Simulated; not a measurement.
The iron ion Fe+, 25 electrons, occupied as [Ar] 3d5.75 4s1 4f0.25 (fractional occupations, a model configuration). Method: non-relativistic Kohn-Sham, LDA (Slater exchange, Perdew-Wang correlation), spin-polarised, spherical densities, point nucleus; open shells are filled with parallel spins first; computed with a radial shooting solver on a logarithmic mesh with Libxc functionals.

X-ray form factor f0, the Fourier transform of the density (f0(0) = 25):

| sin(theta)/lambda (1/angstrom) | f0 (electrons) |
|---|---|
| 0.05 | 24.322 |
| 0.1 | 23.201 |
| 0.15 | 21.666 |
| 0.2 | 19.982 |
| 0.25 | 18.301 |
| 0.3 | 16.692 |
| 0.4 | 13.812 |
| 0.5 | 11.492 |
| 0.6 | 9.752 |
| 0.8 | 7.632 |
| 1 | 6.511 |
| 1.25 | 5.544 |
| 1.5 | 4.666 |
| 2 | 3.144 |

Timing: the run behind this took 0.13 s (wall time) on one thread (processor not recorded).
